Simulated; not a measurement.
C$_{4}$H$_{12}$F$_{2}$In$_{2}$, singlet, at a GFN2-xTB geometry (such geometries of metal compounds can be far from the true shape) (all electrons, no relativity); CAM-B3LYP/STO-3G.

Input for the program:
Input:
```yaml
crystal:
  periodic: [false, false, false]
  atoms:
    - {symbol: In, position_ang: [1.79035788, 0.02237024, 0.00445759]}
    - {symbol: In, position_ang: [-1.79104064, -0.02226918, -0.00484948]}
    - {symbol: F, position_ang: [-0.02193029, 1.43187492, -0.00111570]}
    - {symbol: C, position_ang: [2.17217917, 0.03597530, 2.19858615]}
    - {symbol: H, position_ang: [1.95626917, -0.96025016, 2.57440356]}
    - {symbol: H, position_ang: [1.48250899, 0.76045410, 2.62248866]}
    - {symbol: H, position_ang: [3.20046094, 0.31195109, 2.41309756]}
    - {symbol: C, position_ang: [2.17228352, 0.01943389, -2.18983327]}
    - {symbol: H, position_ang: [1.94302895, -0.97601828, -2.55982747]}
    - {symbol: H, position_ang: [3.20421780, 0.28028559, -2.40597769]}
    - {symbol: H, position_ang: [1.49241008, 0.75052734, -2.61828776]}
    - {symbol: F, position_ang: [0.02157784, -1.43220082, 0.00920110]}
    - {symbol: C, position_ang: [-2.18397956, -0.02045152, 2.18739551]}
    - {symbol: H, position_ang: [-3.20134597, -0.33560686, 2.40053689]}
    - {symbol: H, position_ang: [-2.01096435, 0.98841742, 2.55161055]}
    - {symbol: H, position_ang: [-1.46755351, -0.71068089, 2.62405194]}
    - {symbol: C, position_ang: [-2.15680620, -0.03527045, -2.20189864]}
    - {symbol: H, position_ang: [-1.45667753, -0.75230007, -2.62148869]}
    - {symbol: H, position_ang: [-1.94713002, 0.96368677, -2.57416410]}
    - {symbol: H, position_ang: [-3.18065827, -0.32060784, -2.42550740]}
basis:
  gaussian:
    orbitals: STO-3G
hamiltonian:
  xc: cam_b3lyp
```

Write the output that the program gives for this input, abridged.


```
Functional definition: CAM-B3LYP
1332 factors; integrals over basis functions are off by at most 1.1e-4 eV
348 factors; integrals over basis functions are off by at most 2.8e-6 eV
mean field evaluation 1: about -319038.6501 eV, gradient 2.5e1 eV
mean field evaluation 2: about -319038.8411 eV, gradient 3.0e1 eV
mean field evaluation 4: about -319042.0227 eV, gradient 1.2e0 eV
mean field evaluation 8: about -319041.8221 eV, gradient 9.8e-3 eV
mean field -319041.82211744 eV, -11724.5707085018 hartree, gradient 1.2e-5 eV, S^2 0.000000; 0 other end points of the search recorded, 0 dependent functions left out
reference -319041.82226185 eV, -11724.5707138086 hartree; 76, 76 occupied and 20, 20 virtual orbitals, 1332 factors
Total energy: -319041.82226185 eV, -11724.5707138086 hartree
```
